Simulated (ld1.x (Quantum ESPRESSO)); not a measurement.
The numbers below are computed, except where a source is named.
## Hardness and transferability of assorted potentials

Generated with ld1.x 7.5 (TM, RRKJ, ultrasoft, PAW), atompaw 4.2 or ONCVPSP 4.0.1. The cutoff is in Ry: for ld1.x and atompaw files where the sum of valence levels is converged to 10 mRy in a Bessel basis, for ONCV files where the hardest occupied wave has 1 mHa per electron of residual kinetic energy. The error is the largest all-electron minus pseudo excitation energy over each file’s own test configurations (ionisations up to +4, promotions, holes and added fractions of an electron), all of which were solved. The labels leave out finer settings (local radius, basis sizes, second energies), which also bear on the numbers. Spin-polarised tests are not counted. The rows are a selection from randomly drawn settings: files with unsolved tests, undetermined cutoffs or missed reference levels are left out.

A true bound ghost makes a file unfit for plane-wave use even where its test errors are small: the radial tests pick states by their node count and pass the ghost by.

```csv
element,potential,cutoff (Ry),largest error (meV),bound ghosts
Ti,"TM, LDA (PZ), scalar-relativistic, rc 2.10/2.50/2.20 (spd), local s, core correction yes, reference 3d2 4s2 4p0",45,-278,p
V,"TM, PW91, scalar-relativistic, rc 2.75/2.50/2.10 (spd), local p, core correction no, reference 3d3 4s2 4p0",55,-192,s
Pd,"TM, LDA (PZ), scalar-relativistic, rc 1.45/1.75/1.60 (spd), local s, core correction yes, reference 4s2 4p6 4d10 5s0 5p0",70,+1053,none
Ir,"PAW, PBE, scalar-relativistic, rc 2.50/4.35/1.90 (spd), local smoothed, core correction yes, reference 5d8 6s1 6p0",30,-59,s
Po,"TM semilocal, PBE, scalar-relativistic, rc 1.40/1.90 (sp), local p, core correction yes, reference 6s2 6p2",70,-179,none
Rn,"TM semilocal, PBE, scalar-relativistic, rc 1.60/1.95/1.80 (spd), local p, core correction yes, reference 6s2 6p4",35,-101,none
Rn,"ultrasoft, revPBE, scalar-relativistic, rc 1.65/2.25/1.35/1.75 (spdf), local smoothed, core correction yes, reference 5d10 6s2 6p6",90,-94,s
```

Question: Fill in the row for Cl: TM, PBE, non-relativistic, rc 1.80/1.72/1.66 (spd), local s, core correction no, reference 3s2 3p5.

Answer: cutoff 30 Ry, largest error +173 meV, bound ghosts: none.

Cost: 8 timed runs behind this took 0.98 to 6.3 s of wall time each (median 2.2 s), on one thread (processor not recorded).
